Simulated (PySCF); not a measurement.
## Finite-field polarisability of As- (arsenic, charge -1)

[Ar] 3d10 4s2 4p4, high-spin 3P determinant. Computed with PySCF 2.14 in aug-cc-pVDZ-PP with ECP10MDF, with scalar relativity through the core potential. Frozen: 3s2 3p6 3d10. Energy changes in a uniform field (μhartree):

| axis | F (au) | HF | MP2 | CCSD | CCSD(T) |
| --- | --- | --- | --- | --- | --- |
| x | 0.002 | -103.010 | -106.216 | -107.674 | -108.660 |
| x | 0.004 | -412.349 | -425.182 | -431.042 | -434.989 |
| y | 0.0014 | -93.592 | -97.831 | -103.454 | -104.954 |
| y | 0.0028 | -374.887 | -391.077 | -413.964 | -419.823 |

By symmetry the remaining axis equals x.

Question: Derive α along x at CCSD(T) from the two fields.

Answer: With ΔE = −αF²/2 − γF⁴/24, α = −(16 ΔE(F) − ΔE(2F))/(6F²) = 54.32 bohr³.

Question: And the mean polarisability at each level?

Answer: The components xx, yy, zz at CCSD(T) are 54.32, 107.1, 54.32, the third axis being equal by symmetry to one of the two computed. Means: HF 66.15, MP2 68.68, CCSD 71.07, CCSD(T) 71.91 bohr³.

The polarisability of an anion needs two sets of diffuse s and p functions; this basis lacks them, so these values show the method and not the converged property.

A double-zeta set is small for polarisabilities.
